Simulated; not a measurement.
A set of 12 reactions (redistribution), with CCSD(T)/CBS values in kJ/mol:

| reaction | ΔE |
| --- | --- |
| `[CH3][Ge]([CH3])([F])[Cl]` + `[OH][W]([OH])([OH])([F])([Cl])[Cl]` → `[CH3][Ge]([CH3])([F])[F]` + `[OH][W]([OH])([OH])([Cl])([Cl])[Cl]` | 21.6 |
| `[F][AlH][SH]` + `[NH2][Al]([OH])[CH2][SiH3]` → `[F][AlH][CH2][SiH3]` + `[NH2][Al]([OH])[SH]` | 5.8 |
| `F[BH][SnH2][SiH3]` + `[SH][GeH2][Cl]` → `[SiH3][SnH2][Cl]` + `F[BH][GeH2][SH]` | -18.5 |
| `[OH][Al]([F])[SH]` + `N[SiH2][SiH3]` → `[NH2][Al]([OH])[SH]` + `F[SiH2][SiH3]` | 12.6 |
| `[F][GeH2][F]` + `C[O][SnH]([SH])[O]C` → `C[O][GeH]([F])[F]` + `C[O][SnH2][SH]` | -12.4 |
| `OBCCBr` + `O[SiH](F)[SiH3]` → `OB[SiH](O)F` + `[SiH3]CCBr` | 33.3 |
| `CC[O][InH][CH3]` + `[F][Al]([F])[O][SiH3]` → `[CH3][InH][O][SiH3]` + `CC[O][Al]([F])[F]` | 0.8 |
| `[CH3][In]([NH2])[O][SiH3]` + `O[SiH](Cl)Br` → `[CH3][In]([NH2])[Cl]` + `O[SiH](Br)O[SiH3]` | -99.0 |
| `NC[SiH2]P` + `N[CH2][GeH3]` → `N[SiH2]P` + `NC[CH2][GeH3]` | -109.6 |
| `[F][AlH][SH]` + `O[SiH2]O` → `[F][AlH2]` + `O[SiH](O)S` | 53.0 |
| `OC[SiH2][SiH3]` + `BOC(C)F` → `CC(F)[SiH2][SiH3]` + `BOCO` | 8.3 |
| `COBCN` + `[SeH][SiH2][TeH]` → `NCB[TeH]` + `CO[SiH2][SeH]` | 41.4 |

Gas-phase electronic energies from the program, PBE0-D4/def2-TZVP geometries. CBS: MP2 limit from def2 TZ/QZ plus the TZ coupled-cluster correction, frozen cores. This one scheme is used for every species. DFT in def2-TZVPP. B3LYP here is the variant with VWN-RPA as its local correlation; programs differ in this. Elements past krypton have def2 core potentials. For Br, Ge, In, Se, Sn, Te, W outer-core shells are correlated without core-valence functions, which leaves a few kJ/mol of doubt a bond. Scalar relativity is left out up to krypton. Each species was taken in one conformer, which may not be the lowest.

Problem. Give the mean, mean absolute and largest difference (level minus CCSD(T)/CBS, kJ/mol) for: PBE-D4, B3LYP-D4, ωB97M-V, B2PLYP, PBE0, B3LYP, HF/def2-TZVPP, MP2/def2-TZVPP, SCS-MP2/def2-TZVPP, CCSD/def2-TZVPP, CCSD(T)/def2-TZVPP, HF/def2-QZVPP, MP2/def2-QZVPP, CCSD/CBS(def2). (Estimate.)

Solution. The calculation gave: 
```csv
level,mean,mean absolute,largest
PBE-D4,3.5,4.6,14.0
B3LYP-D4,0.6,3.2,9.4
ωB97M-V,0.8,3.7,12.9
B2PLYP,-0.1,2.3,-6.1
PBE0,2.0,4.4,10.8
B3LYP,0.7,3.8,13.3
HF/def2-TZVPP,-3.3,8.4,-28.8
MP2/def2-TZVPP,-0.9,2.9,9.1
SCS-MP2/def2-TZVPP,-1.3,2.6,-7.3
CCSD/def2-TZVPP,-0.3,3.3,-11.1
CCSD(T)/def2-TZVPP,0.1,2.4,-8.5
HF/def2-QZVPP,-3.5,8.2,-28.9
MP2/def2-QZVPP,-1.0,2.4,-10.8
CCSD/CBS(def2),-0.4,1.5,4.9
```

The largest T1 diagnostic in the set is 0.022, for `[OH][W]([OH])([OH])([Cl])([Cl])[Cl]` (customary mark 0.02).

CCSD(T)/CBS is a level of theory with its own doubt, and the functionals carry their triple-zeta basis error, so these figures describe this set and don't rank the functionals.

Wall times of runs on species here (4 to 14 atoms): PBE-D4/def2-TZVPP single point (46 runs), 0.4 to 7.5 s each on 2 to 4 threads, plus one NVIDIA H100 GPU for 5 of the runs; B97M-V/def2-TZVPP single point (35 runs), 0.9 to 21 s each on 2 to 4 threads, plus one NVIDIA H100 GPU for 4 of the runs; CCSD(T)/def2-QZVPP single point (3 runs), 4.2 s to 4.3 min each on 2 to 4 threads, plus one NVIDIA H100 GPU for one of the runs; PBE0-D4/def2-TZVP vibrational analysis (34 runs), 3 s to 5 min each on 2 to 4 threads, plus one NVIDIA H100 GPU for 5 of the runs. They ran on various AMD EPYC, Arm Neoverse and Intel Xeon processors (where recorded). Some hosts and some GPUs were shared, and the program was a development build.
